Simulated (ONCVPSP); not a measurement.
## Logarithmic derivatives: curium, ONCV

ONCVPSP 4.0.1 input, shortened (lines: element, Z, core and valence counts, functional; n l f; lmax; l rc ep ncon nbas qcut; lloc lpopt rc5 dvloc0; l nproj debl; icmod fcfact rcfact), PBE, scalar-relativistic:

```
  Cm 96.00   14    3        4      upf
    1    0    2.00
    2    0    2.00
    2    1    6.00
    3    0    2.00
    3    1    6.00
    3    2   10.00
    4    0    2.00
    4    1    6.00
    4    2   10.00
    4    3   14.00
    5    0    2.00
    5    1    6.00
    5    2   10.00
    6    0    2.00
    5    3    7.00
    6    1    6.00
    6    2    1.00
    3
    0    2.85    0.36    5    8    2.00
    1    2.40    0.00    4    8    5.40
    2    2.60    0.00    5    9    3.80
    3    1.45    0.00    3    8   13.90
    3    5    1.45    0.00
    0    1    1.20
    1    2    3.60
    2    2    0.70
    3    0    0.70
    3    5.00    1.40
```

In the s channel the program set the typed energies aside and used 0.050 Ha.

The phase is arctan(r·R′/R) of the radial function R(r), unwrapped; energies in Ha, scanned from -3 to 5 Ha. A pole is an energy at which the radial function vanishes at the test radius. The pseudo phase is shifted by a multiple of π to meet the all-electron one at the reference energy, and phase errors are pseudo minus all-electron; the curves can meet again beyond the range given. Levels narrower than the energy grid can be missing from the lists of poles.

**Question.** For each channel, where are the poles, and over which energies does the pseudopotential scatter like the atom?

**Answer.**

```csv
channel,radius (bohr),reference energy (Ha),"poles, all-electron","poles, pseudo",unbroken range about the reference energy with phases within 0.05 rad,phase error 1 Ha above the reference energy (rad)
s,2.89,0.05,"-2.55, 0.73","0.64, 2.31",-0.5 to 0.9,-0.089
p,2.43,-1.46,"-1.12, 3.58","-1.93, -1.12, 3.56",above -1.9,+0.000
d,2.64,-0.53,"0.18, 4.22","0.18, 0.73, 4.25",below 0.7,-0.000
f,1.47,-0.76,0.41,0.44,below 2.7,+0.004
```

Note: ghosts flagged at negative energy: s at -513.0 eV, s at -137.5 eV, p at -52.8 eV (a further GHOST(-) flag falls on a real empty level of the atom); GHOST(+) flagged for d at 19.6 eV. A true bound ghost makes a file unfit for plane-wave use.

Phases in the s channel:

```
E (Ha)  all-electron   pseudo
 -2.98         1.340   -1.780
 -2.54        -1.609   -1.814
 -2.10        -1.826   -1.868
 -1.66        -1.925   -1.968
 -1.22        -2.148   -2.227
 -0.78        -3.089   -3.262
 -0.34        -4.280   -4.295
  0.10        -4.563   -4.563
  0.54        -4.678   -4.688
  0.98        -4.754   -4.819
  1.42        -4.832   -6.602
  1.86        -4.958   -7.755
  2.30        -5.387   -7.852
  2.74        -7.158   -7.913
  3.18        -7.603   -7.982
  3.62        -7.720   -8.113
  4.06        -7.778   -8.686
  4.50        -7.815  -10.474
  4.94        -7.844  -10.785
```

The ONCVPSP run behind this took 4.2 s of wall time on one thread (processor not recorded). The command was `oncvpsp.x < Cm.dat > Cm.out`.
